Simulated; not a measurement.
Rn40+, 46 electrons, occupied as [Kr] 4d10 (the NIST ground configuration).

Calculated with a radial shooting solver on a logarithmic mesh with Libxc functionals: Dirac Kohn-Sham, PBE, spin-unpolarised, spherical densities, point nucleus.

Energy parts (eV):
total: -616831.97
kinetic: 737040.94
electron-nucleus: -1492420.73
Hartree: 148192.24
exchange-correlation: -9644.42

Orbitals (lengths in bohr, moments of r in powers of bohr; r(max) is where P^2 peaks):
[
 {"orbital": "1s1/2", "occ.": "2", "eigenvalue (eV)": "-100159.4", "r(max)": "0.009113", "<r^2>": "0.0003148", "small-component weight": "1.09e-01"},
 {"orbital": "2s1/2", "occ.": "2", "eigenvalue (eV)": "-19619.56", "r(max)": "0.05363", "<r^2>": "0.004694", "small-component weight": "2.54e-02"},
 {"orbital": "2p1/2", "occ.": "2", "eigenvalue (eV)": "-18934.39", "r(max)": "0.03890", "<r^2>": "0.003279", "small-component weight": "2.55e-02"},
 {"orbital": "2p3/2", "occ.": "4", "eigenvalue (eV)": "-16184.08", "r(max)": "0.04709", "<r^2>": "0.004455", "small-component weight": "2.21e-02"},
 {"orbital": "3s1/2", "occ.": "2", "eigenvalue (eV)": "-6088.821", "r(max)": "0.1507", "<r^2>": "0.03000", "small-component weight": "8.72e-03"},
 {"orbital": "3p1/2", "occ.": "2", "eigenvalue (eV)": "-5783.150", "r(max)": "0.1401", "<r^2>": "0.02713", "small-component weight": "8.65e-03"},
 {"orbital": "3p3/2", "occ.": "4", "eigenvalue (eV)": "-5152.327", "r(max)": "0.1563", "<r^2>": "0.03310", "small-component weight": "7.69e-03"},
 {"orbital": "3d3/2", "occ.": "4", "eigenvalue (eV)": "-4663.089", "r(max)": "0.1210", "<r^2>": "0.02504", "small-component weight": "7.54e-03"},
 {"orbital": "3d5/2", "occ.": "6", "eigenvalue (eV)": "-4531.124", "r(max)": "0.1253", "<r^2>": "0.02664", "small-component weight": "7.29e-03"},
 {"orbital": "4s1/2", "occ.": "2", "eigenvalue (eV)": "-2578.652", "r(max)": "0.3264", "<r^2>": "0.1264", "small-component weight": "3.54e-03"},
 {"orbital": "4p1/2", "occ.": "2", "eigenvalue (eV)": "-2443.862", "r(max)": "0.3218", "<r^2>": "0.1249", "small-component weight": "3.46e-03"},
 {"orbital": "4p3/2", "occ.": "4", "eigenvalue (eV)": "-2254.076", "r(max)": "0.3494", "<r^2>": "0.1454", "small-component weight": "3.14e-03"},
 {"orbital": "4d3/2", "occ.": "4", "eigenvalue (eV)": "-2040.641", "r(max)": "0.3337", "<r^2>": "0.1388", "small-component weight": "2.98e-03"},
 {"orbital": "4d5/2", "occ.": "6", "eigenvalue (eV)": "-2001.963", "r(max)": "0.3413", "<r^2>": "0.1447", "small-component weight": "2.90e-03"},
 {"orbital": "5s1/2", "occ.": "0", "eigenvalue (eV)": "-1402.266", "r(max)": "0.6055", "<r^2>": "0.3958", "small-component weight": "1.73e-03"},
 {"orbital": "5p1/2", "occ.": "0", "eigenvalue (eV)": "-1339.645", "r(max)": "0.6107", "<r^2>": "0.4042", "small-component weight": "1.68e-03"},
 {"orbital": "5p3/2", "occ.": "0", "eigenvalue (eV)": "-1264.760", "r(max)": "0.6506", "<r^2>": "0.4533", "small-component weight": "1.57e-03"}
]

The highest occupied level is 4d5/2 at -2002.0 eV. The density falls to 0.001 e/bohr^3 at r = 1.00 bohr.

Time and hardware: the calculation behind this needed 0.16 s on one thread (processor not recorded).
